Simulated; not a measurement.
An input meant for the cluster Al3Cl (charge 0, singlet).

```yaml
crystal:
  periodic: [false, false, false]
  atoms:
    - {symbol: Al, position_ang: [0.550928, -0.322637, -0.408390]}
    - {symbol: Al, position_ang: [-1.187096, 1.713307, 0.157725]}
    - {symbol: Al, position_ang: [-0.657410, 0.072878, 1.866753]}
    - {symbol: Cl, position_ang: [1.397272, -1.451530, -1.685430]}
basis:
  gaussian: {orbitals: STO-3G, fitting: {mean_field: cc-pVTZ-jkfit}}
hamiltonian: {xc: {name: PBE}, dispersion: d3bj}
relax: {f_tol: 0.0001, max_steps: 3}
```

```sh
$ dft run in.yaml --threads 4 --pin off --events-out ev --progress --plain --max-ram 3916MiB
```

It prints (some lines left out):

```
Functional definition: PBE
484 factors; integrals over basis functions are off by at most 7.1e-4 eV
mean field evaluation 1: about -31913.4795 eV, gradient 2.0e1 eV
mean field evaluation 2: about -31890.8222 eV, gradient 6.6e1 eV
mean field evaluation 4: about -31915.0334 eV, gradient 1.2e1 eV
mean field evaluation 8: about -31915.8054 eV, gradient 2.0e0 eV
mean field evaluation 16: about -31915.9061 eV, gradient 3.6e-2 eV
mean field evaluation 32: about -31915.8675 eV, gradient 2.4e0 eV
mean field -31915.90620068 eV, -1172.8879194968 hartree, gradient 1.1e-5 eV, S^2 0.000000; 4 other end points of the search recorded, 0 dependent functions left out
reference -31915.90622421 eV, -1172.8879203616 hartree; 28, 28 occupied and 8, 8 virtual orbitals, 484 factors
relax step   1: F+E_penalty+E_count = -31916.03998363 eV  Δ(F+E_penalty+E_count) = +0.000e0 eV  max|allowed force component| = 6.587e0 eV/Å  Δτ_max = 0.0000 Å  (119 SCF iters, accepted)
484 factors; integrals over basis functions are off by at most 7.1e-4 eV
mean field -31917.79699974 eV, -1172.9574050806 hartree, gradient 1.5e-5 eV, S^2 0.000000; 0 other end points of the search recorded, 0 dependent functions left out
reference -31917.79702296 eV, -1172.9574059341 hartree; 28, 28 occupied and 8, 8 virtual orbitals, 484 factors
relax step   2: F+E_penalty+E_count = -31917.93070274 eV  Δ(F+E_penalty+E_count) = -1.891e0 eV  max|allowed force component| = 1.736e0 eV/Å  Δτ_max = 0.1946 Å  (31 SCF iters, accepted)
484 factors; integrals over basis functions are off by at most 7.1e-4 eV
mean field -31917.81580191 eV, -1172.9580960477 hartree, gradient 2.1e-5 eV, S^2 0.000000; 0 other end points of the search recorded, 0 dependent functions left out
reference -31917.81582442 eV, -1172.9580968748 hartree; 28, 28 occupied and 8, 8 virtual orbitals, 484 factors
relax step   3: F+E_penalty+E_count = -31917.95341910 eV  Δ(F+E_penalty+E_count) = -2.272e-2 eV  max|allowed force component| = 2.330e0 eV/Å  Δτ_max = 0.1764 Å  (27 SCF iters, accepted)
Error: geometry relaxation did not converge after 3 steps: max|allowed force component| = 2.33e0 eV/Å (threshold 1.0e-4). Raise `relax.max_steps` over both its present limit and 3, loosen `relax.f_tol`, or start from a geometry closer to equilibrium. Where this run's directory can be resumed (`checkpoint.write`), a resume goes on for up to `relax.max_steps` more
```

Q: Something in this input is off. What?

A: The relaxation is allowed too few steps for its threshold. The SCF steps converged, but the relaxation ran out of steps.

Timing: the run behind this (4 atoms in its input) lasted 1.1 s of wall time on 4 threads of Arm Neoverse V2. The host was shared, and the program was a development build.
